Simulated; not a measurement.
Reactions of `[OH][Hf]([SH])([SH])[SH]`.

Computed with an electronic-structure code on PBE0-D4/def2-TZVP structures; ΔE is electronic, products minus reactants. CCSD(T)/CBS adds triple-zeta CCSD(T) − MP2 to the extrapolated MP2 energy (def2 sets, frozen cores). Double bonds are as drawn, so ΔE can hold a change between cis and trans. Functionals use def2-TZVPP. def2 core potentials past Kr. For Ge, Hf, Mo outer-core shells are correlated without core-valence functions, which leaves a few kJ/mol of doubt a bond. Scalar relativity is left out up to krypton. One conformer a species, not always the lowest.

```
                                                                                                         reaction  LDA (SPW92) (kJ/mol)  r2SCAN-D4 (kJ/mol)
`[OH][Hf]([SH])([SH])[SH]` + `[O]=[Mo]([OH])(=[S])[Cl]` → `[SH][Hf]([SH])([SH])[Cl]` + `[O]=[Mo]([OH])([OH])=[S]`                    15                  14
            `[OH][Hf]([SH])([SH])[SH]` + `[F][GeH]1[CH2][O]1` → `[F][Hf]([SH])([SH])[SH]` + `[OH][GeH]1[CH2][O]1`                   -14                 -14
                        `[OH][Hf]([SH])([SH])[SH]` + `O/C=N/[SiH3]` → `[OH][Hf]([OH])([SH])[SH]` + `[SiH3]/N=C\S`                    -9                 -13
                              `[OH][Hf]([SH])([SH])[SH]` + `FC(F)(F)S` → `[SH][Hf]([SH])([SH])[SH]` + `OC(F)(F)F`                     3                   5
```

Task: Give the CCSD(T)/CBS values in the same order. (Estimate.)

Result: The calculation gave: 24, -11, -16, 9 kJ/mol.

Largest T1 diagnostic: 0.025, for `[O]=[Mo]([OH])([OH])=[S]`, so its coupled-cluster energy is less sure.

Wall-clock times of runs on species here (6 to 9 atoms): PBE0-D4/def2-TZVPP single point (13 runs), 1.4 to 9 s each on 2 to 4 threads, plus one NVIDIA H100 GPU for one of the runs; CCSD(T)/def2-TZVPP single point (13 runs), 8 s to 8.4 min each on 2 to 4 threads, plus one NVIDIA H100 GPU for one of the runs. They ran on various AMD EPYC and Arm Neoverse processors (where recorded). Some hosts and some GPUs were shared, so the times are rough. The program was a development build.
